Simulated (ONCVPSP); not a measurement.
**Pseudopotential generation for Tm (Z = 69): ONCV, PBE, scalar-relativistic.**

* Element: Tm
* Generator: ONCVPSP 4.0.1
* Type: optimised norm-conserving Vanderbilt (ONCV)
* Functional: PBE
* Relativity: scalar-relativistic
* Frozen core: [Kr] 4d10 4f12
* Valence charge: 11
* Reference configuration: 5s2 5p6 5d1 6s2
* Partial waves: 5s+6s: rc 1.60 bohr, ncon 5, nbas 9, qcut 8.5 1/bohr, 2 projectors; 5p: rc 1.55 bohr, ncon 3, nbas 6, qcut 4.8 1/bohr, 2 projectors, debl 1.1 Ha; 5d: rc 2.45 bohr, ncon 4, nbas 7, qcut 4.3 1/bohr, 1 projector
* Local potential: polynomial inside 1.50 bohr (lpopt 4, dvloc0 0 Ha)
* Core correction: Teter function, fcfact 1.5, rcfact 1.1

(1) Does the generator finish with these settings?

## Answers

(1) No. ONCVPSP 4.0.1 stopped with "ERROR pspot: first pseudo wave function has node, program will stop": the optimised pseudo-wave of the first projector has a node, so the radial equation cannot be inverted for a potential. It happened in the s channel.

The ONCVPSP run behind this lasted 0.36 s of wall time on one thread (processor not recorded).
